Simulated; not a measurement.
Reaction (ligand exchange at a B–C bond): `OB(O)C1=CCC=C1` + `[CH3][Al]([CH3])[OH]` → `[CH3][Al]([CH3])[O]B(O)O` + `C1=CCC=C1`

Isolated molecules relaxed with PBE0-D4/def2-TZVP; ΔE leaves out vibrations. CBS: MP2 limit from def2 TZ/QZ plus the TZ coupled-cluster correction, frozen cores. DFT in def2-TZVPP. One conformer a species, not always the lowest.

`OB(O)C1=CCC=C1`:

```xyz
15

O     2.733    0.583   -0.480
B     1.812    0.107    0.415
O     2.261   -0.291    1.637
C     0.289   -0.002    0.114
C    -0.349    0.354   -1.022
C    -1.810    0.089   -0.903
C    -1.937   -0.476    0.472
C    -0.725   -0.522    1.042
H     2.349    0.841   -1.319
H     3.212   -0.184    1.723
H     0.099    0.777   -1.915
H    -2.403    1.004   -1.035
H    -2.163   -0.607   -1.676
H    -2.873   -0.791    0.912
H    -0.495   -0.882    2.036
```

`[CH3][Al]([CH3])[OH]`:

Z-matrix (Å, degrees):
```
C
Al 1 1.945
H 1 1.095 2 111.5
H 1 1.095 2 111.0 3 -118.4
H 1 1.092 2 111.9 3 121.2
C 2 1.954 1 124.1 3 52.1
O 2 1.705 1 115.8 3 -127.1
H 6 1.094 2 111.9 1 27.5
H 6 1.096 2 110.5 1 -91.2
H 6 1.094 2 112.7 1 149.3
H 7 0.955 2 123.0 1 -179.6
```

`[CH3][Al]([CH3])[O]B(O)O`:

Z-matrix (Å, degrees):
```
C
Al 1 1.944
H 1 1.094 2 110.6
H 1 1.093 2 112.8 3 121.7
H 1 1.096 2 110.7 3 -118.3
C 2 1.945 1 126.4 3 -142.2
O 2 1.712 1 118.1 3 41.3
H 6 1.094 2 111.1 1 -129.6
H 6 1.095 2 110.6 1 112.5
H 6 1.093 2 112.8 1 -7.9
B 7 1.351 2 137.9 1 -41.7
O 11 1.374 7 122.3 2 164.3
O 11 1.374 7 119.8 2 -16.3
H 12 0.959 11 111.4 7 0.1
H 13 0.960 11 111.8 7 -179.6
```

`C1=CCC=C1`:

```xyz
11

C    -0.599   -1.143    0.160
C     0.680   -0.862    0.452
C     0.955    0.566    0.113
C    -0.354    1.055   -0.413
C    -1.244    0.051   -0.378
H    -1.090   -2.098    0.297
H     1.415   -1.539    0.865
H     1.758    0.664   -0.629
H     1.285    1.139    0.989
H    -0.529    2.064   -0.760
H    -2.277    0.103   -0.695
```

```csv
level,ΔE (kcal/mol)
PBE-D4,-24.0
B2PLYP,-26.9
CCSD(T)/def2-TZVPP,-26.4
SCS-MP2/def2-QZVPP,-26.5
```

(1) What does CCSD(T)/CBS give? (An estimate is asked.)

Largest T1 diagnostic among the species: 0.012.

Results:

(1) The program gave: -26.1 kcal/mol. The listed levels differ from it by 2.1, -0.8, -0.3, -0.4 kcal/mol.

From PBE to PBE0 (25 % exact exchange), in def2-TZVPP and without D4, ΔE moves by −1.6 kcal/mol. In def2-TZVPP, CCSD(T) changes the Hartree–Fock value by +5.4 kcal/mol (the triples alone add +0.9 kcal/mol) and MP2 changes it by +6.0 kcal/mol.

CCSD(T)/CBS has its own doubt, a few kJ/mol and more with outer-core shells, so smaller differences from it don't rank the levels.

Wall times of runs on species here (11 to 15 atoms): PBE-D4/def2-TZVPP single point (4 runs), 2.3 to 5.5 s each on 2 threads, plus one NVIDIA H100 GPU for 2 of the runs; PBE0-D4/def2-TZVPP single point (4 runs), 1.8 to 6.5 s each on 2 threads, plus one NVIDIA H100 GPU for 2 of the runs; MP2/def2-QZVPP single point (4 runs), 4 to 44 s each on 2 threads, plus one NVIDIA H100 GPU for 2 of the runs; PBE0-D4/def2-TZVP relaxation (4 runs), 11 s to 1.9 min each on 2 threads, plus one NVIDIA H100 GPU for 2 of the runs; CCSD(T)/def2-TZVPP single point (4 runs), 8 s to 3.5 min each on 2 threads, plus one NVIDIA H100 GPU for 2 of the runs; PBE0-D4/def2-TZVP vibrational analysis (2 runs), 4.1 to 4.7 min each on 2 threads. The processor was AMD EPYC 7R13 (where recorded). Some hosts and some GPUs were shared, and the program was a development build.
